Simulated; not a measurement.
Ideal-gas functions of AlFH$_{4}$SSi (`F[SiH2][S][AlH2]`) at 298.15 K and 1 bar, from a frequency run at PBE0-D4/def2-TZVP.

Molar mass 110.16 g/mol, point group C1 (symmetry number 1), electronic degeneracy 1, moments of inertia 87.722, 248.557, 298.906 u Å². Harmonic wavenumbers (cm⁻¹, unscaled): 41, 133, 170, 253, 463, 477, 539, 583, 630, 739, 761, 869, 907, 956, 1947, 1968, 2251, 2263.

Use S(trans) = R[1.5 ln M + 2.5 ln T − 1.1517]; rotational temperatures θ = 24.2544 K / I; S(rot) = R[ln(√π/σ · √(T³/θAθBθC)) + 1.5]; for each mode x = 1.438777 ν̃/T, S = R[x/(eˣ − 1) − ln(1 − e⁻ˣ)] and H = RT x/(eˣ − 1); 1 cm⁻¹ = 0.0119627 kJ/mol; R = 8.31446 J/(mol·K).

Q: By hand: the entropy, in J/(mol·K).

A: Translation 167.5. Rotation: θ = 0.2765, 0.0976, 0.0811 K, giving 113.8. Vibration, mode by mode: 21.80, 12.14, 10.19, 7.15, 3.17, 3.00, 2.37, 2.01, 1.68, 1.10, 1.01, 0.66, 0.57, 0.47, 0.01, 0.01, 0.00, 0.00, in all 67.3. Electronic 0.0. Sum 348.6 J/(mol·K).

Q: By hand: H − E and G − E in kJ/mol, counted from the electronic energy.

A: Zero-point energy ½ × 15950 × 0.0119627 = 95.4; thermal vibration 10.4; translation, rotation and pV give 4 RT = 9.9. H − E = 115.7 kJ/mol, and G − E = 115.7 − 298.15 × 348.6/1000 = 11.8 kJ/mol.

Vibration gives 19 % of the entropy, 33.9 J/(mol·K) of it from the modes under 150 cm⁻¹: soft modes count most, and the harmonic formula is weakest for them. The sum counts one conformer and one mirror image; others add a mixing term.

Wall times of runs on this molecule (8 atoms): PBE0-D4/def2-TZVP relaxation, 48 s; PBE0-D4/def2-TZVP vibrational analysis, 2.2 min. They ran on 2 threads of Arm Neoverse V1. The hosts were shared with other jobs. The program was a development build.
